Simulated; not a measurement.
Reactions of C3H9AlClFSi (`C[Si](C)(C)[Al]([F])[Cl]`).

Computed with an electronic-structure code on PBE0-D4/def2-TZVP structures; ΔE is electronic, products minus reactants. CBS: MP2 limit from def2 TZ/QZ plus the TZ coupled-cluster correction, frozen cores. This one scheme is used for every species. Functionals use def2-TZVPP. For Se outer-core shells are correlated without core-valence functions, which leaves a few kJ/mol of doubt a bond. Scalar relativity is left out up to krypton. Each species was taken in one conformer, which may not be the lowest.

```json
{"reaction": "`C[Si](C)(C)[Al]([F])[Cl]` + CH₃OH → `C[O][Al]([F])[Cl]` + `C[SiH](C)C`", "CCSD(T)/CBS(def2) (kcal/mol)": "?"}
{"reaction": "`C[Si](C)(C)[Al]([F])[Cl]` + `N=C=O` → `O=C=[N][Al]([F])[Cl]` + `C[SiH](C)C`", "CCSD(T)/CBS(def2) (kcal/mol)": "-31.8"}
{"reaction": "`C[Si](C)(C)[Al]([F])[Cl]` + H₂Se → `[F][Al]([Cl])[SeH]` + `C[SiH](C)C`", "CCSD(T)/CBS(def2) (kcal/mol)": "-27.5"}
{"reaction": "`C[Si](C)(C)[Al]([F])[Cl]` + CH₃SH → `C[S][Al]([F])[Cl]` + `C[SiH](C)C`", "CCSD(T)/CBS(def2) (kcal/mol)": "-24.3"}
```

**Question.** Fill in the missing values. (Best estimate.)

**Answer.** Computed: `C[Si](C)(C)[Al]([F])[Cl]` + CH₃OH → `C[O][Al]([F])[Cl]` + `C[SiH](C)C`: -30.1 kcal/mol.

Largest T1 diagnostic: 0.018, for `N=C=O`.

Wall-clock times of runs on species here: PBE0-D4/def2-TZVP vibrational analysis (10 runs), 4.5 s to 4.1 min each. They ran on 2 to 4 threads of AMD EPYC 7R13 or Intel Xeon 6975P-C (where recorded), plus one NVIDIA H100 GPU for one of the runs. Some shared hosts and GPUs; development build.
